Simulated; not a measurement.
Vertical singlet–triplet gap (eV) of eight halogen compounds: PBE beside PBE0, computed with an electronic-structure code for isolated molecules in the bases named; differences from unrounded values. The eight are the first of their class met in an unordered collection, after screening for sound electronic states; none was chosen by its value. Functionals give these values as differences of separate SCF runs (ΔSCF), EOM-CCSD as a root; each molecule has one DFT geometry for both levels.

```
molecule                                                             basis  PBE0   PBE  difference
---------------------------------------------------------------  ---------  ----  ----  ----------
(1Z)-1,2-difluorobuta-1,3-diene (C4H4F2), SMILES C(=C)/C(F)=C/F  def2-SVPD  3.16  3.16        0.00
5-fluorocyclopenta-1,3-diene (C₅H₅F), SMILES FC1C=CC=C1          def2-SVPD  2.75  2.76        0.01
C₄H₂ClF, SMILES C(/C#C)=C(\Cl)F                                  def2-SVPD  3.26  3.28        0.01
1-bromobuta-1,2-diene (C₄H₅Br), SMILES C(=CBr)=CC                def2-SVPD  4.07  3.99       -0.08
C₃H₃ClF₂, SMILES Cl/C(=C(/C)F)F                                  def2-SVPD  4.09  4.16        0.07
C5H3Br, SMILES C(C(Br)=C=C)#C                                    def2-SVPD  3.44  3.36       -0.08
2-chloro-3,3-difluoroprop-1-ene (C₃H₃ClF₂), SMILES C=C(Cl)C(F)F  def2-SVPD  4.00  4.10        0.10
C₄H₇Cl, SMILES ClC1CCC1                                          def2-SVPD  6.65  6.27       -0.38
```

PBE lies below PBE0 in 3 and above it in 4 of the eight; the mean signed difference is -0.04 and the largest -0.38 eV.
